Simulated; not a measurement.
Consider the formal exchange of groups at a B–Sn bond: `[BH2][SnH]([CH3])[SiH3]` + `CCCO` → `BC(O)CC` + `[CH3][SnH2][SiH3]`.

Gas-phase electronic energies from the program, PBE0-D4/def2-TZVP geometries. CCSD(T)/CBS adds triple-zeta CCSD(T) − MP2 to the extrapolated MP2 energy (def2 sets, frozen cores). def2 core potentials past Kr. For Sn outer-core shells are correlated without core-valence functions, which leaves a few kJ/mol of doubt a bond. Each species was taken in one conformer, which may not be the lowest. Close contacts that the SMILES don't draw, and that count in the energies: O···B 1.67 Å in `BC(O)CC`.

```json
{"species": "`[BH2][SnH]([CH3])[SiH3]`", "CCSD(T)/CBS(def2) energy (Eh)": "-571.32411"}
{"species": "`CCCO`", "CCSD(T)/CBS(def2) energy (Eh)": "-194.14342"}
{"species": "`BC(O)CC`", "CCSD(T)/CBS(def2) energy (Eh)": "-219.51800"}
{"species": "`[CH3][SnH2][SiH3]`", "CCSD(T)/CBS(def2) energy (Eh)": "-545.95552"}
```

(1) Work out ΔE.

Largest T1 diagnostic among the species: 0.013.

Answers

(1) ΔE = (-219.51800) + (-545.95552) − (-571.32411) − (-194.14342) = -0.00599 Eh = -3.8 kcal/mol.

From PBE to PBE0 (25 % exact exchange), in def2-TZVPP and without D4, ΔE moves by +1.3 kcal/mol. In def2-TZVPP, CCSD(T) changes the Hartree–Fock value by −6.8 kcal/mol (the triples alone add −1.3 kcal/mol) and MP2 changes it by −7.5 kcal/mol.

Wall-clock times of runs on species here (11 to 14 atoms): PBE0-D4/def2-TZVPP single point (4 runs), 2.7 to 3.3 s each; CCSD(T)/def2-TZVPP single point (4 runs), 83 s to 4.6 min each. They ran on 2 to 4 threads of Arm Neoverse V1 or Intel Xeon Platinum 8559C (where recorded). Some hosts were shared with other jobs. The program was a development build.
